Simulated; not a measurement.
Results of a calculation; reference values are marked as such.
Ra, configuration [Rn] 7s2. Level of theory: scalar-relativistic Kohn-Sham, PBE, spin-polarised, spherical densities, point nucleus (a radial shooting solver on a logarithmic mesh with Libxc functionals).

Local quantities along the radius. ELF = 1/(1 + alpha^2) is the electron localisation function; alpha = (tau - tau_W)/tau_unif compares the Pauli kinetic energy density with that of the uniform gas (summed over spins). tau is taken from the large components.

```
   r/bohr * ELF (the largest magnitude, 1, reaches the edge; | marks zero)
 0.001087 |                                                      *
 0.001497 |                                                      *
 0.002078 |                                                      *
 0.002862 |                                                      *
 0.003973 |                                                      *
 0.005471 |                                                     *
 0.007595 |                                                    *
  0.01046 |                                               *
  0.01452 |                              *
     0.02 |                  *
  0.02776 |                         *
  0.03823 |                                      *
  0.05307 |                                    *
  0.07308 |                    *
   0.1014 |                           *
   0.1397 |                                      *
   0.1939 |                   *
   0.2671 |                           *
   0.3708 |                                      *
   0.5106 |                   *
   0.7031 |                            *
   0.9761 |                                *
    1.344 |                   *
    1.866 |                                  *
     2.57 |                           *
    3.567 |          *
    4.912 |                                        *
    6.819 |                                                      *
    9.391 |                                                      *
    13.04 |                                                      *
```

On this mesh the ELF has minima near r = 0.020, 0.086, 0.23, 0.60, 1.3, 3.6 bohr, which separate the shells, and maxima near 0.045 (0.74), 0.14 (0.71), 0.37 (0.71), 0.83 (0.66), 2.2 (0.66).

Time and hardware: the run behind this needed 0.47 s of wall time on one thread of Arm Neoverse N1. The host was shared with other jobs.
